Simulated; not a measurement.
One change: `C[Si](O)(S)BF` becomes `C[SiH](O)S`.

PBE0-D4/def2-TZVP geometries, multiplicity 1. Each molecule was computed in one conformer, which needn't be the lowest.

```json
{"property": "HOMO–LUMO gap (B3LYP/def2-TZVPP) / eV", "`C[Si](O)(S)BF`": "5.29"}
{"property": "HOMO energy (B3LYP/def2-TZVPP) / eV", "`C[Si](O)(S)BF`": "-7.12"}
{"property": "HOMO–LUMO gap (PBE0/def2-TZVPP) / eV", "`C[Si](O)(S)BF`": "5.70"}
{"property": "size of the dipole moment (ωB97M-V/def2-TZVPP) / D", "`C[Si](O)(S)BF`": "1.64"}
{"property": "LUMO energy (PBE0/def2-TZVPP) / eV", "`C[Si](O)(S)BF`": "-1.63"}
{"property": "LUMO energy (ωB97M-V/def2-TZVPP) / eV", "`C[Si](O)(S)BF`": "0.34"}
```

(1) What does the change do to each property? (Estimate.)

Answers

(1) The calculation gave: 
| property | `C[SiH](O)S` | shift |
| --- | --- | --- |
| HOMO–LUMO gap (B3LYP/def2-TZVPP) / eV | 7.48 | 2.19 |
| HOMO energy (B3LYP/def2-TZVPP) / eV | -7.23 | -0.11 |
| HOMO–LUMO gap (PBE0/def2-TZVPP) / eV | 8.04 | 2.34 |
| size of the dipole moment (ωB97M-V/def2-TZVPP) / D | 0.65 | -0.99 |
| LUMO energy (PBE0/def2-TZVPP) / eV | 0.55 | 2.18 |
| LUMO energy (ωB97M-V/def2-TZVPP) / eV | 2.17 | 1.83 |

With PBE0 the HOMO falls by 0.15 eV and the LUMO rises by 2.18 eV, so the gap widens by about 2.33 eV. PBE moves the HOMO by -0.11 eV and ωB97M-V by -0.24 eV. Dipoles are sizes alone; their direction can turn.

B3LYP here is the variant with VWN-RPA as its local correlation; programs differ in this.

Positive LUMOs are unbound, so they and the gaps depend on the basis.

Wall times of runs on species here (10 to 12 atoms): PBE0-D4/def2-TZVPP single point (2 runs), 1.7 to 3.8 s each on 2 threads, plus one NVIDIA H100 GPU for one of the runs; PBE0-D4/def2-TZVP vibrational analysis, 2.5 min on 2 threads. They ran on AMD EPYC 7R13 or Arm Neoverse V2. The hosts and some GPUs were shared, and the program was a development build.
